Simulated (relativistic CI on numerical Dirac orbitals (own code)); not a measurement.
**Line list: Electric-dipole lines, Ts CIV**

Calculated at this level of theory: Dirac-Coulomb-Breit CI, orbitals from a KLI potential per configuration, QED by a radiative potential, unscaled Slater integrals (own radial code, finite nucleus).

CI space (outside the closed core [Ne]): 3s²3p², 3s²3p3d, 3s3p³, 3s²3d², 3p⁴, 3s3p²3d, 3p²3d², 3s3p3d², 3p³3d, 3s²3d4s, 3s²3p4s, 3s²3d4p, 3s²3p4p, 3s3p3d4s, 3s²3p4d, 3s²3p4f, 3p³4s, 3s3p3d4p, 3s3p²4s, 3p³4p, 3s²4s², 3p²3d4s, 3s3p²4p, 3s²3p5s, 3s²4s4p, 3p²3d4p, 3s3p²4d, 3s²3p5p, 3s3p²4f, 3s²3p5d, 3s²4p², 3s²3p5f, 3s²3p5g, 3s3p4s², 3s²3p6s, 3s3p4s4p. Levels of other configurations are missing.

```csv
λ vac (Å),Lower,Upper,A (s⁻¹),gf,Branching (%)
1.4505,3s²3p² ³P1 [2],3s²3p4d ³P°2 [143],7.26e+14,1.14e+00,89.2
1.4512,3s3p³ ³P°2 [4],3s3p²4d ³D3 [161],7.97e+14,1.76e+00,93.9
1.4532,3s²3p² ¹D2 [3],3s²3p4d ³F°3 [142],8.24e+14,1.83e+00,99.5
1.5029,3s²3p3d ³F°2 [6],3s²3p4f ³G3 [152],1.73e+15,4.10e+00,92.2
1.5051,3s3p²3d ³D1 [8],3s3p²4f ³F°2 [173],1.59e+15,2.71e+00,84.4
1.5072,3s3p²3d ³D2 [9],3s3p²4f ³F°3 [174],1.76e+15,4.20e+00,93.2
1.5184,3s²3p3d ³D°1 [7],3s²3p4f ³F2 [153],1.15e+15,2.00e+00,62.8
1.6160,3s²3p3d ³P°2 [10],3s²3p4f ³D3 [154],1.62e+15,4.44e+00,93.0
1.6164,3s²3p3d ³F°3 [11],3s²3p4f ³G4 [155],1.74e+15,6.12e+00,99.2
1.6169,3s3p²3d ³D3 [12],3s3p²4f ³F°4 [180],1.75e+15,6.18e+00,99.2
1.6211,3s3p²3d ³D2 [13],3s3p²4f ³F°3 [181],1.68e+15,4.63e+00,95.1
2.8439,3s²3p² ³P0 [1],3s²3p3d ³D°1 [7],5.62e+14,2.04e+00,100.0
2.8445,3s3p²3d ³D2 [9],3s3p3d² ³D°2 [57],5.04e+14,3.06e+00,83.5
2.8459,3s²3p² ³P1 [2],3s²3p3d ³P°1 [24],4.66e+14,1.70e+00,92.9
2.8469,3s²3p3d ³P°2 [10],3s²3d² ³P2 [78],3.61e+14,2.20e+00,75.4
2.8508,3s3p³ ¹P°1 [5],3s3p²3d ³D1 [40],5.44e+14,1.99e+00,88.2
2.8521,3s²3p3d ³F°3 [11],3s²3d² ¹G4 [77],4.01e+14,4.40e+00,98.9
2.8538,3s3p²3d ³D3 [12],3s3p3d² ³F°4 [96],4.27e+14,4.70e+00,98.9
2.8542,3s²3p² ¹D2 [3],3s²3p3d ³D°2 [23],4.42e+14,2.70e+00,72.7
2.8556,3s3p³ ³P°2 [4],3s3p²3d ³D2 [38],3.60e+14,2.20e+00,80.5
2.8578,3s3p²3d ³D2 [13],3s3p3d² ³G°3 [98],3.39e+14,2.91e+00,83.7
2.8615,3s²3p3d ³F°3 [11],3s²3d² ³F3 [76],3.07e+14,2.64e+00,63.7
2.8620,3s3p²3d ³D3 [12],3s3p3d² ⁵D°3 [94],3.43e+14,2.95e+00,97.9
2.8631,3s3p³ ³P°2 [4],3s3p²3d ³D3 [36],1.55e+14,1.34e+00,53.5
2.8675,3s²3p² ¹D2 [3],3s²3p3d ³F°3 [22],2.49e+14,2.14e+00,99.8
2.8801,3s²3p3d ³D°1 [7],3s²3d² ³F2 [42],5.97e+14,3.71e+00,69.8
2.8999,3s3p²3d ³D2 [9],3s3p3d² ³G°3 [52],2.73e+14,2.41e+00,99.8
2.9068,3s²3p3d ³F°3 [22],3s3p²3d ³F3 [147],3.96e+14,3.51e+00,56.5
2.9133,3s²3p3d ³F°2 [6],3s3p²3d ³G3 [34],1.87e+14,1.67e+00,61.8
2.9280,3s²3d² ³F2 [42],3s3p3d² ³G°3 [178],6.56e+14,5.90e+00,66.9
```

Terms are leading LS components. Brackets give the number of a level in order of energy, since labels repeat. The list gives strong lines, with weight on those to low levels, without lines whose two gauges differ by over a factor of 2.5, among the lowest 400 of 1096 levels, so that lines to higher ones, which can be the strongest, are missing. Levels whose partners in the same complex of configurations lie outside the list can be far off, and so can their lines. Rates are taken at the computed energies, electric ones in the length gauge.

At this charge energies of transitions that change n are usually good to better than 1 %, and those within a shell (Δn = 0) to a few per cent.

LS names give the leading component of a level, which can be under half, so a name can repeat, a term be missing and a line seem to break the LS rules.

Cost: the run behind this needed 3.9 s on one thread (processor not recorded).
